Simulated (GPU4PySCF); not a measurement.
C6HCuF6O3, multiplicity 1. Atoms are numbered in the order given.

```xyz
17

Cu    -0.5310     1.2857     1.3784
F      3.5056    -0.8297     0.4587
C      2.8220    -0.4130    -0.6178
F      2.9620    -1.3431    -1.5764
F      3.3930     0.7182    -1.0599
C      1.3476    -0.1507    -0.2427
C      0.3531    -0.8600    -0.9176
C     -1.0050    -0.6860    -0.6477
C     -2.0275    -1.5183    -1.4509
F     -2.8573    -0.7056    -2.1228
F     -1.4501    -2.3406    -2.3420
F     -2.7653    -2.2700    -0.6198
O     -1.5414     0.0817     0.1883
O      1.2139     0.7082     0.6629
H      0.6441    -1.5670    -1.6740
O     -1.3191     3.2233     3.4483
C     -1.0174     2.4802     2.6541
```

Coordinates come from a B3LYP-D3(BJ)/def2-TZVP optimisation. The spin state was assumed, not searched. The isomer is the one that the SMILES or the coordinates give; other isomers of the formula were not compared. The values are those of a single conformer.

Vertical ionisation energy (IE) and electron affinity (EA) in eV. Rows of orbital energies are one-electron estimates. Where ΔSCF, EOM or ADC give a negative EA the extra electron is unbound and the value depends on the basis.

| level | IE | EA |
|---|---|---|
| −ε(HOMO), −ε(LUMO), r2SCAN/def2-TZVPD (GPU4PySCF) | (withheld) | (withheld) |
| −ε(HOMO), −ε(LUMO), PBE/def2-TZVPD (GPU4PySCF) | 6.38 | 3.53 |

Task: Complete the blanks. (Estimate from the structure and the level; the computed values follow.)

Result: 
- −ε(HOMO), −ε(LUMO), r2SCAN/def2-TZVPD (GPU4PySCF), IE: 6.59
- −ε(HOMO), −ε(LUMO), r2SCAN/def2-TZVPD (GPU4PySCF), EA: 3.44
